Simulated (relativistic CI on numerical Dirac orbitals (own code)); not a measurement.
# Electric-dipole transitions in Rf6+

These numbers are calculated, not measured: Dirac-Coulomb-Breit CI, orbitals from a KLI potential per configuration, model QED (radiative potential, 1s self-energy scaled to tabulated hydrogen-like ionisation energies), unscaled Slater integrals (own radial code, finite nucleus).

CI space (outside the closed core [Xe] 4f14): 5d¹⁰5f¹²6s²6p⁶, 5d¹⁰5f¹⁴6s²6p⁴, 5d¹⁰5f¹³6s²6p⁵, 5d¹⁰5f¹²6s²6p⁵6d, 5d¹⁰5f¹¹6s²6p⁶6d, 5d¹⁰5f¹¹6s²6p⁶7s, 5d¹⁰5f¹³6s²6p⁴6d, 5d¹⁰5f¹²6s²6p⁵6f, 5d¹⁰5f¹¹6s²6p⁶7p, 5d¹⁰5f¹²6s6p⁶6d, 5d¹⁰5f¹⁴6p⁶, 5d¹⁰5f¹⁴6s6p⁵, 5d¹⁰5f¹³6s6p⁶, 5d¹⁰5f¹³6s²6p⁴7s, 5d¹⁰5f¹²6s²6p⁴7s², 5d⁹5f¹³6s²6p⁶. Levels of other configurations are missing.

| λ vac (Å) | Lower | Upper | A (s⁻¹) | E lower (cm⁻¹) | E upper (cm⁻¹) |
| --- | --- | --- | --- | --- | --- |
| 365.00 | 5d¹⁰5f¹²6s²6p⁶ ³H6 [1] | 5d¹⁰5f¹¹6s²6p⁶6d ¹I°6 [165] | 1.17e+08 | 0.0 | 273970.1 |
| 367.70 | 5d¹⁰5f¹²6s²6p⁶ ³H6 [1] | 5d¹⁰5f¹¹6s²6p⁶6d ³H°6 [151] | 1.54e+08 | 0.0 | 271960.5 |
| 374.95 | 5d¹⁰5f¹²6s²6p⁶ ³H6 [1] | 5d¹⁰5f¹¹6s²6p⁶6d ⁵G°6 [119] | 3.74e+08 | 0.0 | 266701.9 |
| 376.16 | 5d¹⁰5f¹²6s²6p⁶ ³F4 [2] | 5d¹⁰5f¹¹6s²6p⁶6d ³D°3 [139] | 7.14e+08 | 4091.7 | 269936.7 |
| 378.42 | 5d¹⁰5f¹²6s²6p⁶ ³F4 [2] | 5d¹⁰5f¹¹6s²6p⁶6d ³D°3 [127] | 6.34e+08 | 4091.7 | 268351.3 |
| 378.58 | 5d¹⁰5f¹²6s²6p⁶ ³H6 [1] | 5d¹⁰5f¹²6s²6p⁵6d ⁵H°7 [109] | 9.47e+07 | 0.0 | 264146.5 |
| 379.02 | 5d¹⁰5f¹²6s²6p⁶ ³F4 [2] | 5d¹⁰5f¹¹6s²6p⁶6d ³G°5 [124] | 2.71e+08 | 4091.7 | 267929.0 |
| 379.88 | 5d¹⁰5f¹²6s²6p⁶ ³H6 [1] | 5d¹⁰5f¹¹6s²6p⁶6d ³I°7 [106] | 2.08e+08 | 0.0 | 263243.0 |
| 380.49 | 5d¹⁰5f¹²6s²6p⁶ ³F4 [2] | 5d¹⁰5f¹²6s²6p⁵6d ⁵F°5 [121] | 1.99e+08 | 4091.7 | 266911.6 |
| 382.63 | 5d¹⁰5f¹²6s²6p⁶ ³H6 [1] | 5d¹⁰5f¹¹6s²6p⁶6d ³H°6 [100] | 1.25e+09 | 0.0 | 261345.8 |
| 383.41 | 5d¹⁰5f¹²6s²6p⁶ ³F4 [2] | 5d¹⁰5f¹¹6s²6p⁶6d ⁵G°5 [113] | 1.00e+08 | 4091.7 | 264908.8 |
| 386.52 | 5d¹⁰5f¹²6s²6p⁶ ³H6 [1] | 5d¹⁰5f¹¹6s²6p⁶6d ⁵H°6 [92] | 6.81e+07 | 0.0 | 258716.9 |
| 396.71 | 5d¹⁰5f¹²6s²6p⁶ ³H6 [1] | 5d¹⁰5f¹²6s²6p⁵6d ⁵G°6 [72] | 2.92e+08 | 0.0 | 252071.7 |
| 397.90 | 5d¹⁰5f¹²6s²6p⁶ ¹D2 [3] | 5d¹⁰5f¹¹6s²6p⁶6d ³D°3 [139] | 4.91e+08 | 18619.7 | 269936.7 |
| 401.26 | 5d¹⁰5f¹²6s²6p⁶ ³H5 [4] | 5d¹⁰5f¹²6s²6p⁵6d ⁵F°5 [149] | 1.09e+08 | 22383.1 | 271596.0 |
| 404.01 | 5d¹⁰5f¹²6s²6p⁶ ³F4 [2] | 5d¹⁰5f¹¹6s²6p⁶6d ³I°5 [69] | 1.49e+08 | 4091.7 | 251611.8 |
| 405.67 | 5d¹⁰5f¹²6s²6p⁶ ³H6 [1] | 5d¹⁰5f¹¹6s²6p⁶6d ⁵G°6 [55] | 1.70e+08 | 0.0 | 246505.8 |
| 408.68 | 5d¹⁰5f¹²6s²6p⁶ ³H6 [1] | 5d¹⁰5f¹¹6s²6p⁶6d ³H°6 [53] | 1.53e+08 | 0.0 | 244692.6 |
| 412.26 | 5d¹⁰5f¹²6s²6p⁶ ³F4 [2] | 5d¹⁰5f¹¹6s²6p⁶6d ⁵F°5 [56] | 1.04e+08 | 4091.7 | 246659.6 |
| 420.39 | 5d¹⁰5f¹²6s²6p⁶ ³F4 [2] | 5d¹⁰5f¹¹6s²6p⁶6d ³G°5 [48] | 1.83e+08 | 4091.7 | 241964.7 |

Terms are leading LS components. Brackets give the number of a level in order of energy, since labels repeat. The list gives strong lines, with weight on those to low levels, without lines whose two gauges differ by over a factor of 2.5, among the lowest 200 of 2924 levels, so that lines to higher ones, which can be the strongest, are missing. Levels whose partners in the same complex of configurations lie outside the list can be far off, and so can their lines. Rates are taken at the computed energies, electric ones in the length gauge.

At this charge configurations can still be misplaced by up to about 7 % of their energy. Terms inside the open d or f shell come out 10 to 20 % too wide with unscaled integrals. Levels and lines within the n = 5 or 6 shells can be off by up to 10 % or somewhat more, and those that change n by about 2 %, since core polarisation is missing. Levels that differ in their count of f electrons can be misplaced by several ten thousand cm⁻¹, since the correlation energy of f electrons is missing or only estimated; rates across such gaps can be off by orders of magnitude.

LS names give the leading component of a level, which can be under half, so a name can repeat, a term be missing and a line seem to break the LS rules.

Time and hardware: the run behind this took 2.5 s of wall time on one thread (processor not recorded).
